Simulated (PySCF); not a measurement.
Nuclear quadrupole coupling in `O=C(O)[C@]1(F)C[SiH2]O[SiH2]1`

Compound: C3H7FO3Si2.
Z-matrix (Å and degrees, GFN2-xTB geometry), rows numbered from 1:
```
O 
C   1  1.2102
O   2  1.3340  1  122.63
C   2  1.4835  1  122.40  3   174.79
F   4  1.3897  2  110.91  1   158.55
C   4  1.5247  2  110.23  1    34.51
Si  6  1.9064  4  106.00  2   -77.78
O   7  1.6632  6   97.52  4   -28.87
Si  8  1.6179  7  121.33  6     9.92
H   3  0.9702  2  110.14  1    -2.00
H   6  1.0913  4  107.98  2   163.76
H   6  1.0896  4  110.46  2    46.58
H   7  1.4485  6  117.72  4    85.92
H   7  1.4604  6  111.65  4  -136.97
H   9  1.4545  4  107.90  2  -155.95
H   9  1.4530  4  113.14  2   -24.41
```

Field gradients from the PBE0/pcSseg-1 density (PySCF, non-relativistic), principal values in atomic units, ordered |Vxx| ≤ |Vyy| ≤ |Vzz|:

```tsv
atom	Vxx	Vyy	Vzz
O1	0.7186	0.8064	-1.5250
O3	-0.4862	-1.1707	1.6569
O8	-0.3395	-0.6278	0.9674
```

Q: Find the asymmetry η = (Vxx − Vyy)/Vzz and the couplings χ = eQV/h (234.96 MHz × Q in barn × V in au), with Q(17O) = −0.0256 b.

A: 
```csv
atom,environment,nucleus,η,χzz (MHz),χxx (MHz),χyy (MHz)
O1,acid carbonyl oxygen,17O,0.06,9.17,-4.32,-4.85
O3,acid hydroxyl oxygen,17O,0.41,-9.97,2.92,7.04
O8,siloxane oxygen,17O,0.30,-5.82,2.04,3.78
```

The tensor is traceless: Vxx + Vyy + Vzz = 0.

Q: What is Vzz at O8 in SI units (1 au = 9.71736 × 10²¹ V/m²)?

A: 0.9674 au = 9.400 × 10²¹ V/m².

Were the hydrogens deuterons (Q(2H) = 0.00286 b), χzz would run from 109 kHz (H14) to 291 kHz (H10).

Geometry: GFN2-xTB, one conformer, isolated molecule. GFN2-xTB bond lengths can be off by several hundredths of an ångström, more for odd bonds, and the gradients follow them. The basis is small and wasn't made for field gradients, so the couplings can be 20 % off.

Timing: the PBE0/pcSseg-1 NMR shielding run behind this (16 atoms in its input) took 51 s of wall time on one thread of Arm Neoverse V1, with a peak memory of 0.92 GiB. The host was shared with other jobs, which can slow a run.
